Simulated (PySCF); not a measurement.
Compound: C6H14O2Si.
Atom-mapped SMILES: `[CH3:1][O:2][SiH:3]([O:4][CH3:5])[CH:6]1[CH2:7][CH2:8][CH2:9]1`

Structure used (GFN2-xTB), in Å, numbered top down from 1:
```xyz
23
C6H14O2Si angstrom
C     -2.3297   -2.0010   -0.4479
O     -1.1278   -1.4226   -0.0268
Si    -0.9043    0.0354    0.6330
O     -1.6547    1.0902   -0.3588
C     -1.6627    2.4854   -0.3034
C      0.9762    0.2574    0.6786
C      1.8664   -0.9799    0.9082
C      2.7670   -0.5339   -0.2502
C      1.7038    0.4900   -0.6641
H     -2.9290   -2.2998    0.4154
H     -2.9069   -1.3004   -1.0524
H     -2.0868   -2.8831   -1.0417
H     -1.4985    0.1333    1.9734
H     -2.1495    2.8332    0.6107
H     -2.2172    2.8513   -1.1685
H     -0.6456    2.8823   -0.3313
H      1.2403    1.0439    1.3885
H      1.3396   -1.9067    0.6975
H      2.3384   -1.0540    1.8864
H      3.0121   -1.2962   -0.9876
H      3.6890   -0.0652    0.0910
H      2.0574    1.5045   -0.8466
H      1.1176    0.1627   -1.5206
```

NICS is the negative of the GIAO shielding at a point without a nucleus: at the ring centre (0) and 1 Å above and below it (1); zz is the component along the ring normal. Level: GIAO PBE0/pcSseg-1 (PySCF, non-relativistic, gas phase) on the GFN2-xTB geometry, one conformer.

Ring bond lengths (Å), with Mayer bond orders in brackets: C6–C7 1.541 (1.02), C7–C8 1.534 (1.05), C8–C9 1.533 (1.05), C9–C6 1.545 (1.01).

Q: What do the NICS probes read (ppm)?

A: 
```json
{"ring": "C6–C7–C8–C9", "type": "4-membered carbocycle; formal bonds all single", "NICS(0)": "1.0", "NICS(1), two faces": "0.6 / -0.2", "NICS(1)zz, two faces": "5.3 / 5.1", "rms pucker (Å)": "0.08", "centre to ring atoms, mean (Å)": "1.08"}
```

Q: What can be read from them?

A: 
- C6–C7–C8–C9: mean NICS(1)zz 5.2 ppm, deshielded. C6, C7, C8, C9 have four or more neighbours; no verdict on aromaticity is drawn.

Q: What are the shieldings of the ring atoms and their hydrogens in the same run (means over atoms taken as equivalent)?

A: 
```csv
atoms,environment,σ isotropic (ppm)
C6,sp3 carbon bound to silicon,165.6
C7 (×2),four-membered-ring carbon,165.2
C8,four-membered-ring carbon,164.4
H17,methine hydrogen,29.91
H18 (×2),methylene hydrogen,29.34
H19 (×2),methylene hydrogen,29.85
H20,methylene hydrogen,29.74
H21,methylene hydrogen,29.45
```

Time: 57 s; peak memory 0.96 GiB. Hardware: Arm Neoverse V1, one thread, shared host with 32 logical CPUs at a one-minute load of 28. This is the whole shielding run at PBE0/pcSseg-1, SCF included.
